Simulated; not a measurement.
Kinetic energies: the exact non-interacting value of the Kohn-Sham orbitals and orbital-free approximations, in hartree. Species: As10+ [Ar] 3d5; Cu [Ar] 3d10 4s1; Co4+ [Ar] 3d5; Bh [Rn] 5f14 6d5 7s2; Be [He] 2s2. Calculated with a radial shooting solver on a logarithmic mesh with Libxc functionals: non-relativistic Kohn-Sham, r2SCAN, spin-polarised, spherical densities, point nucleus; meta-GGA in the generalised Kohn-Sham scheme. Every spin shell is full or empty, so the densities are truly spherical. Functionals are evaluated on that one density, not self-consistently.

| functional | As10+ | Cu | Co4+ | Bh | Be |
|---|---|---|---|---|---|
| exact | 2194.82 | 1639.32 | 1377.74 | 36733.7 | 14.5821 |
| Thomas-Fermi | 2059.2 | 1533.9 | 1288.8 | 35197 | 13.115 |
| von Weizsacker | 1078.7 | 819.10 | 711.68 | 11791 | 13.671 |
| TF + vW | 3137.9 | 2353.0 | 2000.5 | 46987 | 26.786 |
| TF + vW/5 | 2275.0 | 1697.7 | 1431.1 | 37555 | 15.849 |
| APBEK | 2197.1 | 1638.9 | 1379.4 | 36757 | 14.624 |
| revAPBEK | 2202.4 | 1642.9 | 1383.1 | 36800 | 14.745 |
| Perdew 92 | 2179.3 | 1625.1 | 1368.0 | 36509 | 14.637 |
| Thakkar | 2185.2 | 1630.3 | 1372.6 | 36425 | 14.659 |
| LKT | 2710.6 | 2027.6 | 1720.9 | 41982 | 22.567 |
| DePristo-Kress | 2193.4 | 1636.1 | 1377.1 | 36665 | 14.412 |
| Ernzerhof | 2188.5 | 1631.4 | 1374.0 | 36572 | 14.948 |

Time and hardware: 5 timed runs behind this needed 0.15 to 0.54 s of wall time each (median 0.23 s), on one thread (processor not recorded).
